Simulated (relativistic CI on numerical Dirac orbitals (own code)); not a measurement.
Calculated at this level of theory: Dirac-Coulomb-Breit CI, KLI orbitals optimised for each configuration, QED by a radiative potential, unscaled Slater integrals (own radial code, finite nucleus).

Configurations in the expansion (outside the closed core 1s2): 2s2 2p2, 2s 2p3, 2p4, 2s2 2p 3s, 2s2 2p 3p, 2s2 2p 3d, 2p3 3s, 2s 2p2 3s, 2p3 3p, 2p3 3d, 2s2 2p 4s, 2s 2p2 3p, 2s2 2p 4p, 2s2 3s2, 2s2 2p 4d, 2s2 2p 4f, 2s 2p2 3d, 2s2 3s 3p, 2s2 3s 3d, 2s2 2p 5s, 2s2 3p2, 2s2 2p 5p, 2s2 2p 5d, 2s2 2p 5f, 2s2 2p 5g, 2s2 3p 3d, 2s2 3d2, 2s 2p 3s2, 2s 2p2 4s, 2s 2p2 4p, 2s 2p 3s 3p, 2s 2p2 4d, 2s 2p2 4f, 2s 2p 3s 3d, 2s 2p 3p2, 2s 2p 3p 3d. Levels of other configurations are missing.

At this charge energies of transitions that change n are usually good to better than 1 %, and those within a shell (Δn = 0) to a few per cent.

Outline of the computed level scheme of Cn CVII. Lowest level of each configuration: 2s2 2p2 3P_0 at 0.0 eV; 2s 2p3 3P°_2 at 11785.3 eV; 2p4 3P_2 at 23822.4 eV; 2s2 2p 3s 3P°_0 at 30504.9 eV; 2s2 2p 3p 3D_1 at 30647.0 eV; 2s 2p2 3s 5P_1 at 31033.4 eV; 2s 2p2 3p 3P°_1 at 31200.5 eV; 2s2 2p 3d 3F°_2 at 34119.5 eV; 2s 2p2 3d 3D_1 at 34654.8 eV.

Some strong electric-dipole decays among the lowest 39 levels: 2s2 2p 3d 3D°_1 → 2s2 2p2 3P_0 (1.3e+16 s⁻¹); 2s 2p2 3d 3D_3 → 2s 2p3 3P°_2 (8.5e+15 s⁻¹); 2s2 2p 3d 3F°_3 → 2s2 2p2 1D_2 (8.5e+15 s⁻¹); 2s2 2p 3d 3P°_2 → 2s2 2p2 3P_1 (7.7e+15 s⁻¹); 2s 2p2 3d 3D_2 → 2s 2p3 1P°_1 (7.6e+15 s⁻¹); 2s 2p2 3p 3P°_1 → 2s2 2p2 3P_0 (4.0e+15 s⁻¹); 2s2 2p 3s 3P°_0 → 2s2 2p2 3P_1 (2.3e+15 s⁻¹); 2s 2p2 3s 3P_0 → 2s 2p3 1P°_1 (2.2e+15 s⁻¹).

LS names give the leading component of a level, which can be under half, so a name can repeat, a term be missing and a line seem to break the LS rules.

Run time: the calculation behind this took 1.9 s of wall time on one thread (processor not recorded).
